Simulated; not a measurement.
Reactions of BCl$_{2}$HS, SMILES `SB(Cl)Cl`.

Calculated with an electronic-structure code (gas phase, PBE0-D4/def2-TZVP geometries, no zero-point term in ΔE). CCSD(T)/CBS is the MP2 limit (def2-TZVPP, def2-QZVPP) plus CCSD(T) − MP2 in def2-TZVPP, frozen cores. This one scheme is used for every species, atoms too. Functionals use def2-TZVPP. Open shells (•) are unrestricted, without spin–orbit coupling. Spin–orbit coupling would lower the free atoms: a little for B, Cl, S. Bonds to Br, Se are less sure, by a few kJ/mol each and by 10 to 20 or more in all where they break to atoms, as the def2 sets lack core-valence functions. Scalar relativity is left out up to krypton. One conformer a species, not always the lowest.

| reaction | CCSD/CBS(def2) (eV) | PBE0-D4 (eV) |
| --- | --- | --- |
| `SB(Cl)Cl` + H₂ → `SBCl` + HCl | 0.49 | 0.58 |
| `SB(Cl)Cl` + `C=CF` → `C=C(F)B(S)Cl` + HCl | 0.63 | 0.63 |
| `SB(Cl)Cl` → B• + 2 Cl• + H• + S• | 16.83 | 17.64 |
| `SB(Cl)Cl` + H₂Se → `ClB(Cl)[SeH]` + H₂S | 0.05 | 0.08 |
| `SB(Cl)Cl` + H₂O → `OB(Cl)Cl` + H₂S | -0.63 | -0.58 |
| `SB(Cl)Cl` + HBr → `SB(Cl)Br` + HCl | 0.06 | 0.09 |
| `SB(Cl)Cl` + CH₃OH → `COB(S)Cl` + HCl | -0.57 | -0.50 |
| `SB(Cl)Cl` + NH₃ → `NB(S)Cl` + HCl | -0.35 | -0.31 |
| `SB(Cl)Cl` + H₂S → `SB(S)Cl` + HCl | 0.11 | 0.09 |
| `SB(Cl)Cl` + H–F → `FB(Cl)Cl` + H₂S | -0.65 | -0.59 |

(1) Give the CCSD(T)/CBS values in the same order. (Estimate.)

Largest T1 diagnostic: 0.014, for B•.

Answers

(1) The calculation gave: 0.55, 0.62, 17.25, 0.04, -0.59, 0.06, -0.56, -0.32, 0.10, -0.60 eV.

Wall times of runs on species here (2 to 9 atoms): PBE0-D4/def2-TZVPP single point (20 runs), 0.05 to 6 s each; PBE0-D4/def2-TZVP vibrational analysis (18 runs), 0.15 to 99 s each. They ran on 2 to 4 threads of various AMD EPYC and Arm Neoverse processors (where recorded). Some hosts were shared, so the times are rough. The program was a development build.
